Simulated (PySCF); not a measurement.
Screening by computed properties: pick the candidate that meets the target.

Each SMILES stands for a single optimised conformer of the isolated species, non-relativistic unless stated. Electronic properties by PySCF.

The conformers computed, where there is a choice (atom-mapped SMILES and torsion angles):
- `[CH2:1][CH2:2][C:3]([O:4][CH:5]=[O:6])=[C:7]([Cl:8])[Cl:9]`: C1–C2–C3–O4 -78°, C2–C3–O4–C5 -54°, C3–O4–C5–O6 -1°
- `[CH3:1][O:2][C:3]1=[C:4][O:5][C:6](=[O:7])[CH2:8]1`: C1–O2–C3–C4 -146°
- `[OH:1][CH:2][C@H:3]1[CH2:4][O:5]1`: O1–C2–C3–C4 -49°, H–O1–C2–C3 -10°

Problem. Wanted: isotropic g value below 2.0031 (unrestricted B3LYP/pcH-1, mean-field spin–orbit) and smallest rotational constant below 10 GHz (GFN2-xTB), at GFN2-xTB geometries. Which candidate meets both?
A. `O[CH][C@H]1CO1` [radical]
B. `N[SiH2]` [radical]
C. `O=C1O[C]=C(C1)OC` [radical]
D. `[CH2]CC(OC=O)=C(Cl)Cl` [radical]

Solution. C. Computed values:
```csv
species,isotropic g value,smallest rotational constant
O=C1O[C]=C(C1)OC [radical],2.00250,1.139 GHz
N[SiH2] [radical],2.00302,12.879 GHz
[CH2]CC(OC=O)=C(Cl)Cl [radical],2.00313,0.652 GHz
O[CH][C@H]1CO1 [radical],2.00329,3.743 GHz
```

Time and hardware: 4 timed runs behind this (inputs of 6 to 14 atoms) took 8.5 s to 1.7 min of wall time each, on one thread of Arm Neoverse V1 or Arm Neoverse V2. The hosts were shared with other jobs, which can slow a run.
